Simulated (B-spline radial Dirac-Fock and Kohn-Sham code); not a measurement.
Compton profile of Ac⁴⁵⁺

System: the Ac⁴⁵⁺ ion, configuration 1s2 2s2 2p6 3s2 3p6 3d10 4s2 4p6 4d8.

The run's input, task.json:

```json
{"items": [{
  "Z": 89,
  "q": 45,
  "cfg": [[1, 0, 2], [2, 0, 2], [2, 1, 6], [3, 0, 2], [3, 1, 6], [3, 2, 10], [4, 0, 2], [4, 1, 6], [4, 2, 8]],
  "A": 227,
  "rrms": 5.6697,
  "do": ["scatter"],
  "s": [0.0, 0.05, 0.1, 0.15, 0.2, 0.25, 0.3, 0.35, 0.4, 0.45, 0.5, 0.6, 0.7, 0.8, 0.9, 1.0, 1.1, 1.2, 1.4, 1.6, 1.8, 2.0, 2.5, 3.0, 3.5, 4.0, 5.0, 6.0],
  "pz": [0, 0.1, 0.2, 0.3, 0.4, 0.5, 0.6, 0.8, 1.0, 1.2, 1.4, 1.6, 1.8, 2.0, 2.5, 3.0, 4.0, 5.0, 7.0, 10.0, 15.0, 20.0, 30.0, 40.0, 60.0, 100.0],
  "hv_scatter": [1000, 2000, 5000, 10000, 20000, 50000, 200000, 1000000]
}]}
```

Launch: `python xray_run.py task.json out`

Model: the impulse approximation on Dirac-Fock orbitals of the configuration average with a finite nucleus. Program: a radial B-spline solver. pz is in atomic units of momentum; subshell profiles are per electron, for a selection of subshells; open shells are spread over both j values by their weights.

| pz | J total | J 2p1/2 | J 3s1/2 | J 4s1/2 | J 4d5/2 |
| --- | --- | --- | --- | --- | --- |
| 0 | 1.843 | 0.0135 | 0.0604 | 0.108 | 0.0545 |
| 0.5 | 1.839 | 0.0135 | 0.0601 | 0.106 | 0.0545 |
| 0.6 | 1.837 | 0.0135 | 0.0600 | 0.105 | 0.0545 |
| 0.8 | 1.832 | 0.0135 | 0.0597 | 0.104 | 0.0545 |
| 1 | 1.826 | 0.0135 | 0.0593 | 0.101 | 0.0545 |
| 1.2 | 1.818 | 0.0135 | 0.0588 | 0.0982 | 0.0545 |
| 1.4 | 1.809 | 0.0135 | 0.0583 | 0.0948 | 0.0545 |
| 1.6 | 1.799 | 0.0135 | 0.0577 | 0.0911 | 0.0545 |
| 1.8 | 1.787 | 0.0135 | 0.0570 | 0.0871 | 0.0545 |
| 2 | 1.774 | 0.0135 | 0.0562 | 0.0829 | 0.0545 |
| 2.5 | 1.735 | 0.0135 | 0.0540 | 0.0715 | 0.0544 |
| 3 | 1.686 | 0.0135 | 0.0514 | 0.0599 | 0.0541 |
| 4 | 1.564 | 0.0135 | 0.0454 | 0.0391 | 0.0525 |
| 5 | 1.415 | 0.0135 | 0.0388 | 0.0246 | 0.0490 |
| 7 | 1.095 | 0.0134 | 0.0258 | 0.0140 | 0.0357 |
| 10 | 0.7264 | 0.0133 | 0.0119 | 0.0127 | 0.0138 |
| 15 | 0.4308 | 0.0126 | 0.00495 | 0.00382 | 0.00319 |
| 20 | 0.2715 | 0.0113 | 0.00469 | 0.00147 | 0.00291 |
| 30 | 0.1150 | 0.00778 | 0.00208 | 0.000908 | 0.00106 |
| 40 | 0.05546 | 0.00466 | 0.000472 | 0.000208 | 0.000259 |
| 60 | 0.01814 | 0.00146 | 0.000150 | 4.51e-05 | 1.82e-05 |
| 100 | 0.004180 | 0.000183 | 7.99e-05 | 2.50e-05 | < 1e-6 |

J(0) = 1.843. The 4p3/2 subshell gives the largest part, 16 %.

Mean momentum ⟨p⟩ by subshell (a.u.): 1s1/2 105, 2s1/2 37.2, 2p1/2 48.4, 2p3/2 39.8, 3s1/2 18.8, 3p1/2 22.3, 3p3/2 19.8, 3d3/2 23.7, 3d5/2 22.9, 4s1/2 11.1, 4p1/2 12.4, 4p3/2 11.5, 4d3/2 13.0, 4d5/2 12.7.

Values without a named source are computed, but for edge energies of neutral atoms, which are taken from tables.
